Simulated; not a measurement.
The numbers below are computed, except where a source is named.
Ionisation ladder of neodymium, from Nd26+ to Nd34+. Each ion is in the ground configuration listed by NIST, and IE = E(next ion) - E(this ion). Code: a radial shooting solver on a logarithmic mesh with Libxc functionals. Model: Dirac Kohn-Sham, PBE, spin-unpolarised, spherical densities, point nucleus; open shells are shared between the two j in proportion to 2j + 1.

species      configuration  E (hartree)  IE, Delta-SCF (eV)  -e(HOMO) (eV)   HOMO  IE, NIST (eV)       kind  error (eV)
Nd26+    [Ar] 3d10 4s2 4p4   -9306.2595              950.76         920.42  4p3/2            939     theory       +11.8
Nd27+    [Ar] 3d10 4s2 4p3   -9271.3196              991.18         960.49  4p3/2            978     theory       +13.2
Nd28+    [Ar] 3d10 4s2 4p2   -9234.8943              1031.8         1000.8  4p3/2           1049     theory       -17.2
Nd29+    [Ar] 3d10 4s2 4p1   -9196.9747              1072.7         1041.4  4p3/2           1092     theory       -19.3
Nd30+        [Ar] 3d10 4s2   -9157.5534              1200.7         1179.6  4s1/2           1191     theory        +9.7
Nd31+        [Ar] 3d10 4s1   -9113.4298              1243.2         1221.8  4s1/2         1238.4  semi-emp.        +4.8
Nd32+            [Ar] 3d10   -9067.7425              2143.7         2086.5  3d5/2           2134     theory        +9.7
Nd33+             [Ar] 3d9   -8988.9619              2239.9         2181.7  3d5/2           2224     theory       +15.9
Nd34+             [Ar] 3d8   -8906.6481              2337.5         2278.3  3d5/2           2321     theory       +16.5

Reference values: NIST Atomic Spectra Database (exp. = measured, semi-emp. = semi-empirical, theory = theoretical value adopted there). The ionisation energy per charge of the ion left behind rises most, in proportion, at Nd32+ ([Ar] 3d10), from 38.850 to 64.962 eV. Spin polarisation and multiplet splitting are left out, so open shells lie too high by an amount that depends on their filling. Sharing an open shell by 2j + 1 raises it above the true ground level by a part of the spin-orbit splitting, which enters the differences from NIST.

Beside tabulated values, note that spin-unpolarised runs miss the spin-polarisation part of the exchange energy of open shells.

Time and hardware: 10 timed runs behind this took 0.11 to 5.3 s of wall time each (median 0.13 s), on one thread (processor not recorded).
